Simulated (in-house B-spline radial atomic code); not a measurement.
**CAM-B3LYP excitations of the oganesson ion Og⁶⁺**

Method: CAM-B3LYP. Computed with an all-electron radial atomic-structure program (B-spline basis): linear response of the closed shell [Rn] 5f14 6d10 7s2 with the functional's adiabatic kernel; scalar-relativistic (spin-free one-electron X2C), finite nucleus, no spin-orbit coupling, no double excitations, S, P, D and F terms only; shells from n = 5 respond. Only terms of natural parity with L up to 3 were computed.

The configuration is carried over from the isoelectronic series.

Spin-orbit coupling is strong here, so these LS terms don't match observed levels.

Command:
```bash
python run_td.py task.json out
```
Settings (radii: box in bohr, nucleus in fm):
```
Z                        118
electrons                112
configuration            [Rn] 5f14 6d10 7s2
hamiltonian              x2c
method                   camb3lyp
box_radius               14.35
rms_radius               6.13519
intervals                69
```

Cost of the run: 6.7 s on 1 thread of Intel(R) Xeon(R) Platinum 8488C (Sapphire Rapids) (shared host).

The lowest states, in the order of their Tamm-Dancoff energies; the method's threshold (minus the highest occupied level) is 90.54 eV. Labels give the largest channel, * marks a mixed state, and oscillator strengths are full-response dipole values. Semilocal kernels can invert the small singlet-triplet splittings of Rydberg terms. Energies in eV:

| state | full response | Tamm-Dancoff | oscillator strength |
| --- | --- | --- | --- |
| 7s → 7p 3P | 24.552 | 24.613 | - |
| 7s → 7p 1P | ? | ? | ? |
| 6d → 7p 3P | 36.23 | 36.27 | - |
| 6d → 7p 3F | 36.40 | 36.44 | - |
| 6d → 7p 1F | 37.16 | 37.17 | - |
| 6d → 7p 1P | ? | ? | ? |
| 7s → 6f 3F | 42.23 | 42.26 | - |
| 7s → 6f 1F | 43.59 | 43.62 | - |
| 7s → 8s 3S | 45.44 | 45.44 | - |
| 7s → 7d 3D | 45.99 | 45.99 | - |

Q: Where does 7s → 7p 1P lie?

A: At 27.244 eV in full response, 27.517 eV in Tamm-Dancoff, oscillator strength 1.48.

Q: Where does 6d → 7p 1P lie?

A: At 38.41 eV in full response, 38.56 eV in Tamm-Dancoff, oscillator strength 1.62.

Q: How large is the singlet-triplet splitting of 7s → 7p (P terms) in Tamm-Dancoff?

A: 2.9 eV, from the unrounded values.

Q: What polarisabilities and dispersion coefficient does the method give?

A: Dipole 4.811 bohr³, quadrupole 8.073 bohr⁵, C6 31.99 hartree·bohr⁶ for two such species.
